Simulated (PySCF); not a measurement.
## Computed vibrations of Ce(HCOO)4

Ce(HCOO)4 (singlet). PySCF 2.14.0, RKS BP86, Ce lcecp-2-SVP with ECP46, O def2-SVP, C def2-SVP, H def2-SVP; non-relativistic Hamiltonian with scalar-relativistic core potentials where named; density fitting; no spin-orbit coupling. Central differences of gradients.

```xyz
17

Ce    0.0000    0.0000    0.0000
O     1.4551    0.3173    1.8846
O     1.4551    1.8846    0.3173
C     1.8790    1.4340    1.4340
H     2.6259    2.0227    2.0227
O    -1.4551   -0.3173    1.8846
O    -1.4551   -1.8846    0.3173
C    -1.8790   -1.4340    1.4340
H    -2.6259   -2.0227    2.0227
O     1.4551   -1.8846   -0.3173
O     1.4551   -0.3173   -1.8846
C     1.8790   -1.4340   -1.4340
H     2.6259   -2.0227   -2.0227
O    -1.4551    1.8846   -0.3173
O    -1.4551    0.3173   -1.8846
C    -1.8790    1.4340   -1.4340
H    -2.6259    2.0227   -2.0227
```

Run from Python with OMP_NUM_THREADS=4. Where DIIS fails, smearing, a level shift and second-order steps follow.
It took 4.3 min on 4 threads of Intel(R) Xeon(R) Platinum 8488C (Sapphire Rapids), on a shared host.

(1) What are the harmonic wavenumbers and infrared intensities?

(2) Is this a minimum?

Answers

(1) Modes are labelled in D2d; negative numbers are unstable modes, those under 60 cm⁻¹ near the noise; a finer grid moves soft modes by up to 10 cm⁻¹.
```json
{"cm⁻¹": "-125", "km/mol": "–", "symmetry": "a2"}
{"cm⁻¹": "-94", "km/mol": "–", "symmetry": "b1"}
{"cm⁻¹": "-13", "km/mol": "–", "symmetry": "e"}
{"cm⁻¹": "-13", "km/mol": "–", "symmetry": "e"}
{"cm⁻¹": "45", "km/mol": "0.0", "symmetry": "b1"}
{"cm⁻¹": "81", "km/mol": "4.3", "symmetry": "e"}
{"cm⁻¹": "81", "km/mol": "4.3", "symmetry": "e"}
{"cm⁻¹": "83", "km/mol": "1.6", "symmetry": "b2"}
{"cm⁻¹": "98", "km/mol": "0.0", "symmetry": "a1"}
{"cm⁻¹": "141", "km/mol": "0.0", "symmetry": "a2"}
{"cm⁻¹": "168", "km/mol": "24.2", "symmetry": "e"}
{"cm⁻¹": "168", "km/mol": "24.2", "symmetry": "e"}
{"cm⁻¹": "180", "km/mol": "47.3", "symmetry": "b2"}
{"cm⁻¹": "223", "km/mol": "0.0", "symmetry": "a1"}
{"cm⁻¹": "238", "km/mol": "11.9", "symmetry": "e"}
{"cm⁻¹": "238", "km/mol": "11.9", "symmetry": "e"}
{"cm⁻¹": "259", "km/mol": "0.0", "symmetry": "b1"}
{"cm⁻¹": "310", "km/mol": "63.7", "symmetry": "e"}
{"cm⁻¹": "310", "km/mol": "63.7", "symmetry": "e"}
{"cm⁻¹": "314", "km/mol": "0.0", "symmetry": "a1"}
{"cm⁻¹": "334", "km/mol": "185.3", "symmetry": "b2"}
{"cm⁻¹": "790", "km/mol": "87.5", "symmetry": "e"}
{"cm⁻¹": "790", "km/mol": "87.5", "symmetry": "e"}
{"cm⁻¹": "791", "km/mol": "174.6", "symmetry": "b2"}
{"cm⁻¹": "806", "km/mol": "0.0", "symmetry": "a1"}
{"cm⁻¹": "1025", "km/mol": "0.1", "symmetry": "e"}
{"cm⁻¹": "1025", "km/mol": "0.1", "symmetry": "e"}
{"cm⁻¹": "1025", "km/mol": "0.2", "symmetry": "b2"}
{"cm⁻¹": "1026", "km/mol": "0.0", "symmetry": "a1"}
{"cm⁻¹": "1286", "km/mol": "0.0", "symmetry": "a2"}
{"cm⁻¹": "1289", "km/mol": "0.0", "symmetry": "b1"}
{"cm⁻¹": "1291", "km/mol": "95.3", "symmetry": "e"}
{"cm⁻¹": "1291", "km/mol": "95.3", "symmetry": "e"}
{"cm⁻¹": "1363", "km/mol": "178.1", "symmetry": "e"}
{"cm⁻¹": "1363", "km/mol": "178.1", "symmetry": "e"}
{"cm⁻¹": "1364", "km/mol": "284.4", "symmetry": "b2"}
{"cm⁻¹": "1371", "km/mol": "0.0", "symmetry": "a1"}
{"cm⁻¹": "1513", "km/mol": "0.0", "symmetry": "a2"}
{"cm⁻¹": "1557", "km/mol": "0.0", "symmetry": "b1"}
{"cm⁻¹": "1565", "km/mol": "402.0", "symmetry": "e"}
{"cm⁻¹": "1565", "km/mol": "402.0", "symmetry": "e"}
{"cm⁻¹": "2976", "km/mol": "151.4", "symmetry": "b2"}
{"cm⁻¹": "2976", "km/mol": "90.2", "symmetry": "e"}
{"cm⁻¹": "2976", "km/mol": "90.2", "symmetry": "e"}
{"cm⁻¹": "2979", "km/mol": "0.0", "symmetry": "a1"}
```

(2) No: 2 unstable (and 2 more above −25 cm⁻¹, within the noise); the lowest moves the atoms so:
```
Ce   0.00  0.00  0.00
O   -0.23  0.09  0.24
O    0.23 -0.24 -0.09
C    0.00 -0.08  0.08
H    0.00 -0.06  0.06
O   -0.23  0.09 -0.24
O    0.23 -0.24  0.09
C    0.00 -0.08 -0.08
H    0.00 -0.06 -0.06
O    0.23  0.24  0.09
O   -0.23 -0.09 -0.24
C    0.00  0.08 -0.08
H    0.00  0.06 -0.06
O    0.23  0.24 -0.09
O   -0.23 -0.09  0.24
C    0.00  0.08  0.08
H    0.00  0.06  0.06
```
